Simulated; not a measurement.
Reactions of `[SiH3][AlH][Cl]`.

Isolated molecules relaxed with PBE0-D4/def2-TZVP; ΔE leaves out vibrations. CCSD(T)/CBS adds triple-zeta CCSD(T) − MP2 to the extrapolated MP2 energy (def2 sets, frozen cores). This one scheme is used for every species. Functionals use def2-TZVPP. For Ge outer-core shells are correlated without core-valence functions, which leaves a few kJ/mol of doubt a bond. Scalar relativity is left out up to krypton. Each species was taken in one conformer, which may not be the lowest.

| reaction | B2PLYP (kcal/mol) | CCSD/CBS(def2) (kcal/mol) | HF/CBS(def2) (kcal/mol) | PBE-D4 (kcal/mol) | CCSD(T)/CBS(def2) (kcal/mol) |
| --- | --- | --- | --- | --- | --- |
| `[SiH3][AlH][Cl]` + H₂O → `[OH][AlH][SiH3]` + HCl | 5.9 | 7.5 | 7.7 | 7.1 | 7.4 |
| `[SiH3][AlH][Cl]` + `O[SiH2][SiH3]` → `O[SiH]([SiH3])[AlH][Cl]` + SiH₄ | 0.5 | 0.6 | 2.0 | -0.5 | 0.2 |
| `[SiH3][AlH][Cl]` + CH₃OH → `CO[SiH3]` + `[AlH2][Cl]` | -20.3 | -19.4 | -24.5 | -13.3 | -18.9 |
| `[SiH3][AlH][Cl]` + `N=CF` → `N=C(F)[SiH3]` + `[AlH2][Cl]` | 3.7 | 4.2 | 3.4 | 6.6 | 4.1 |
| `[SiH3][AlH][Cl]` + `C=N` → `C=[N][AlH][SiH3]` + HCl | 19.7 | 21.3 | 23.1 | 18.4 | 20.9 |
| `[SiH3][AlH][Cl]` + `[OH][GeH2][O][SiH3]` → `[SiH3][O][GeH2][O][SiH3]` + `[AlH2][Cl]` | -22.7 | -23.0 | -28.6 | -15.6 | -22.3 |

Largest T1 diagnostic: 0.015, for `C=[N][AlH][SiH3]`.

Wall times of runs on species here (2 to 13 atoms): PBE-D4/def2-TZVPP single point (16 runs), 0.25 to 5.5 s each; PBE0-D4/def2-TZVP vibrational analysis (15 runs), 0.8 s to 5.3 min each. They ran on 2 to 8 threads of various AMD EPYC, Arm Neoverse and Intel Xeon processors (where recorded). Some hosts were shared, and the program was a development build.
